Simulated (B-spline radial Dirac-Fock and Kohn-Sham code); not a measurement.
**Electron momentum distribution of Hs⁹⁰⁺: Compton profiles**

System: Hs⁹⁰⁺, configuration 1s2 2s2 2p6 3s2 3p6 (predicted ground configuration).

Method: the impulse approximation on configuration-average Dirac-Fock orbitals. Computed with a B-spline atomic structure program. pz is in atomic units of momentum; subshell profiles are per electron, for a selection of subshells; open shells are spread over both j values by their weights.

```
 pz   J total  J 1s1/2   J 2p3/2   J 3p3/2
  0    0.3670  0.00560    0.0124    0.0282
1.3    0.3656  0.00560    0.0124    0.0282
1.9    0.3640  0.00560    0.0124    0.0282
2.7    0.3610  0.00559    0.0124    0.0282
3.9    0.3543  0.00558    0.0124    0.0281
5.6    0.3406  0.00557    0.0124    0.0275
8.1    0.3121  0.00554    0.0124    0.0257
 12    0.2539  0.00546    0.0122    0.0199
 17    0.1794  0.00533    0.0115    0.0108
 24    0.1128  0.00509   0.00995   0.00323
 35   0.06879  0.00460   0.00663   0.00152
 51   0.03604  0.00378   0.00289   0.00112
 74   0.01519  0.00266  0.000766  0.000338
110  0.005629  0.00144  0.000115  4.89e-05
```

J(0) = 0.3670. The 3p3/2 subshell gives the largest part, 31 %.

Mean momentum ⟨p⟩ by subshell (a.u.): 1s1/2 159, 2s1/2 56.7, 2p1/2 72.1, 2p3/2 50.7, 3s1/2 28.6, 3p1/2 33.7, 3p3/2 27.4.
